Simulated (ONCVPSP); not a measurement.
## Rn (Z = 86), ONCV: configuration errors across variants

```json
{
 "Element": "Rn",
 "Generator": "ONCVPSP 4.0.1",
 "Type": "optimised norm-conserving Vanderbilt (ONCV)",
 "Functional": "PBEsol",
 "Relativity": "scalar-relativistic",
 "Frozen core": "[Xe] 4f14",
 "Valence charge": "18",
 "Reference configuration": "5d10 6s2 6p6",
 "Partial waves": "6s: rc 1.60 bohr, ncon 5, nbas 8, qcut 3.9 1/bohr, local; 6p: rc 2.15 bohr, ncon 4, nbas 7, qcut 4.1 1/bohr, 2 projectors, debl 1.8 Ha; 5d: rc 1.60 bohr, ncon 4, nbas 8, qcut 10.3 1/bohr, 1 projector",
 "Local potential": "the s channel",
 "Core correction": "none"
}
```

All-electron excitation energies from the reference (eV): (1) 5d10 6s2 6p5 11.781; (2) 5d10 6s2 6p4 32.212; (3) 5d10 6s2 6p3 61.984; (4) 5d10 6s2 6p5.5 4.860.

1 further variants failed, have other tests or too few solved ones, and are left out.

Errors AE − PS in meV (a dash: test not solved or not reliable):

```
     change   (1)  (2)  (3)   (4)  bound ghosts  GHOST(+) flags above zero
       base  -6.0  -16  -26  -2.5          none                       none
p: qcut 2.6  -6.2  -17  -32  -2.5          none                       none
p: qcut 2.9  -6.1  -17  -32  -2.5          none                       none
p: qcut 3.5  -6.1  -16  -29  -2.5          none                       none
  p: qcut 4  -6.0  -16  -27  -2.5          none                       none
p: qcut 4.5  -6.0  -15  -25  -2.5          none                       none
p: qcut 5.5  -5.9  -15  -24  -2.5          none                       none
```

(1) Give the same row for: p: qcut 5.

Answers

(1) -5.9, -15, -24, -2.5; bound ghosts: none; GHOST(+) flags above zero: none.

Run times: 8 timed runs behind this took 3.5 to 3.7 s of wall time each (median 3.6 s), on one thread (processor not recorded).
